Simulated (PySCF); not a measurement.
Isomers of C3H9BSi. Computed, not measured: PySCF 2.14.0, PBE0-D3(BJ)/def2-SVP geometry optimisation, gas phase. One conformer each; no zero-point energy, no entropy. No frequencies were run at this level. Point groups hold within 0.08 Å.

Problem. Order them by energy at this level, lowest first, and give relative energies in kcal/mol.
A. `[BH2:1][CH:2]1[CH2:3][SiH2:4][CH2:5]1` with H–B1–C2–C3 87° and -92°, B1–C2–C3–Si4 134°, C2–C3–Si4–C5 -10°, C3–Si4–C5–C2 10°, B1–C2–C5–Si4 -100°
B. `[BH2:1][C:2](=[CH2:3])[SiH2:4][CH3:5]` with B1–C2–Si4–C5 60°

Solution. B (0.0), A (0.9).

As drawn, the lower has a C=C bond outside aromatic rings, which the higher lacks; the higher has a four-membered ring, which the lower lacks. Neighbours under 2.5 kcal/mol apart (BC(=C)[SiH2]C and BC1C[SiH2]C1) can change places with a better method, another conformer or zero-point energy.

```
       SMILES      E (Eh)  E rel (kcal/mol)  dipole (D)  point group     A, B, C (MHz)
BC(=C)[SiH2]C  -433.53974               0.0        1.08           C1  6116, 2517, 2085
 BC1C[SiH2]C1  -433.53827               0.9        1.49           C1  7276, 3439, 2761
```

Problem. How do the relative energies change in single points at PBE0/pcSseg-1 (no added dispersion term) on the same geometries?

Solution. 
```csv
SMILES,PBE0-D3(BJ)/def2-SVP (kcal/mol),PBE0/pcSseg-1 (kcal/mol),shift
BC(=C)[SiH2]C,0.0,0.0,0.0
BC1C[SiH2]C1,0.9,3.7,+2.8
```

Each column counts from its own lowest isomer. The order is unchanged; the largest shift is 2.8 kcal/mol.

Problem. As an exercise, what shares would exp(−E/RT) give at 298.15 K from these electronic energies alone (no entropy, no degeneracies)?

Solution. RT = 0.592 kcal/mol: BC(=C)[SiH2]C 82.6 %, BC1C[SiH2]C1 17.4 %.

Wall time of the runs with 14 atoms in the input: PBE0/pcSseg-1 NMR shielding (2 runs), 11 to 17 s each; PBE0-D3(BJ)/def2-SVP geometry optimisation (2 runs), 35 s to 2.3 min each. They ran on one thread of Arm Neoverse V1 or Arm Neoverse V2. This isn't a like-for-like benchmark. The hosts were shared with other jobs, which can slow a run.
